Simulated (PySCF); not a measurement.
Structure problem from calculated spectra and properties.

Formula: C6H13OP.

* Polarisability: 100.3 au [wB97X-D/def2-SVPD]
* Dipole: 4.27 D [wB97X-D/def2-SVPD]
* NMR, other nuclei: isotropic shieldings of nuclei other than C and H, by class: 239 (1 O), 300 (1 P) ppm [GIAO PBE0/pcSseg-1]
* UV, first state: lowest singlet excitation: 6.76 eV (183 nm, f = 0.216) [TDDFT wB97X-D/def2-SVPD]
* Rotational structure: rotational constants A, B, C: 2.660, 1.065, 0.975 GHz [PBE0-D3(BJ)/def2-SVP]
* 1H NMR: chemical shifts (computed TMS as zero) by class: 6.35 (1 H), 5.52 (1 H), 5.29 (1 H), 2.76 (1 H), 1.52 (1 H), 1.43 (1 H), 1.22 (3 H), 1.11 (3 H), 0.95 (1 H) ppm [GIAO PBE0/pcSseg-1]
* 13C NMR: chemical shifts (computed TMS as zero) by class: 141.1 (1 C), 125.4 (1 C), 38.9 (1 C), 27.1 (1 C), 15.2 (1 C), 6.3 (1 C) ppm [GIAO PBE0/pcSseg-1]
* Valence photoelectron: vertical ionisation energy: 9.14 eV [ΔSCF wB97X-D/def2-SVPD]

Gas-phase values; electronic properties from PySCF, density fitting. Levels stand in brackets. Geometry: PBE0-D3(BJ)/def2-SVP, one conformer, isolated molecule. NMR classes are plain means over equivalent atoms (diastereotopic ones count apart unless rotation or inversion swaps them), as if these changed places fast.

**Question.** Propose a structure and show how it fits.

**Answer.** Numbering: `[CH2:1]=[CH:2][CH2:3][P@@:4]([CH3:5])(=[O:6])[CH2:7][CH3:8]`. 6 carbons fall into 6 classes; from least to most shielded: alkene CH carbon [C2] (141.1 ppm), terminal =CH2 carbon [C1] (125.4 ppm), sp3 carbon bound to phosphorus [C3] (38.9 ppm), sp3 carbon bound to phosphorus [C7] (27.1 ppm), sp3 carbon bound to phosphorus [C5] (15.2 ppm), methyl carbon [C8] (6.3 ppm). Hydrogen classes from least to most shielded: 1 H on an alkene CH carbon, C2 (6.35 ppm), 1 H on a terminal =CH2 carbon, C1 (5.52 ppm), 1 H on a terminal =CH2 carbon, C1 (5.29 ppm), 1 H on an sp3 carbon bound to phosphorus, C3 (2.76 ppm), 1 H on an sp3 carbon bound to phosphorus, C3 (1.52 ppm), 1 H on an sp3 carbon bound to phosphorus, C7 (1.43 ppm), 3 H on a methyl carbon, C8 (1.22 ppm, a mean of values up to 0.9 ppm apart in this geometry), 3 H on an sp3 carbon bound to phosphorus, C5 (1.11 ppm, a mean of values up to 1.3 ppm apart in this geometry), 1 H on an sp3 carbon bound to phosphorus, C7 (0.95 ppm). The other shieldings belong to: 239 ppm, phosphoryl oxygen [O6]; 300 ppm, phosphoryl phosphorus [P4]. The first electron is taken from the HOMO, whose largest Löwdin shares are 0.31 on the phosphoryl oxygen, 0.18 on the terminal =CH2 carbon, 0.14 on the alkene CH carbon and 0.12 on an sp3 carbon bound to phosphorus. The optimised geometry has point group C1 and is an asymmetric top. Structure: `C=CC[P@@](C)(=O)CC`. Computed isomers that give other values at the same levels: `COCCPC1CC1` (13C chemical shifts (computed TMS as zero) by class: 72.7 (1 C), 59.3 (1 C), 26.9 (1 C), 5.8 (2 C), 4.4 (1 C) ppm); `C=C[P@@](C)(=O)C(C)C` (rotational constant A: 2.240 GHz; this holds for the one conformer computed); `CC(C)[P@@]1(=O)C[C@H]1C` (13C chemical shifts (computed TMS as zero) by class: 30.0 (1 C), 19.2 (1 C), 18.9 (1 C), 18.2 (1 C), 18.2 (1 C), 16.3 (1 C) ppm). The assignments are read from this structure; whether some other isomer fits the data as well wasn't checked. The mirror image fits equally.

The values belong to the conformer `[CH2:1]=[CH:2][CH2:3][P@@:4]([CH3:5])(=[O:6])[CH2:7][CH3:8]`: C1–C2–C3–P4 118°, C2–C3–P4–C5 -69°, C3–P4–C7–C8 -74°.

Wall time of the runs with 21 atoms in the input: PBE0/pcSseg-1 NMR shielding (3 runs), 35 to 44 s each; PBE0-D3(BJ)/def2-SVP geometry optimisation (2 runs), 97 s to 1.7 min each; TDDFT wB97X-D/def2-SVPD, 7.8 min. They ran on one thread of Arm Neoverse V2 or Intel Xeon Platinum 8488C. This isn't a like-for-like benchmark. The hosts were shared, so the times are rough.
